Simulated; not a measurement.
Excited configurations of Hs3+: one electron is placed in a higher orbital outside [Rn] 5f14 6d4. The ground configuration is [Rn] 5f14 6d4 7s1. All-electron calculation, Dirac Kohn-Sham, PBE, spin-unpolarised, spherical densities, point nucleus; open shells fill j = l - 1/2 first. Program: a radial shooting solver on a logarithmic mesh with Libxc functionals. Excitation = E - E(ground); binding = E(ion) - E, where the ion is the core of charge +4; n* = 4/sqrt(2 binding) in atomic units, and the quantum defect is n - n*.

outer orbital,excitation (eV),binding (eV),n*,eigenvalue (eV),<r> (bohr)
6f5/2,22.652,15.015,3.808,-12.254,3.859
7p1/2,7.816,29.852,2.700,-25.893,2.730
7d3/2,20.727,16.941,3.585,-14.654,4.297
7f5/2,27.893,9.775,4.719,-8.474,7.035

The Delta-SCF ionisation energy is 37.668 eV (NIST Atomic Spectra Database: 37.7 eV, semi-empirical). Self-interaction in the functional shifts the binding energies and quantum defects, so they are the method's values and not measured ones. Spin polarisation and multiplet splitting are left out, so open shells lie too high by an amount that depends on their filling.

Beside tabulated values, note that spin-unpolarised runs miss the spin-polarisation part of the exchange energy of open shells.

Cost: 6 timed runs behind this took 0.12 to 0.13 s of wall time each (median 0.13 s), on one thread (processor not recorded).
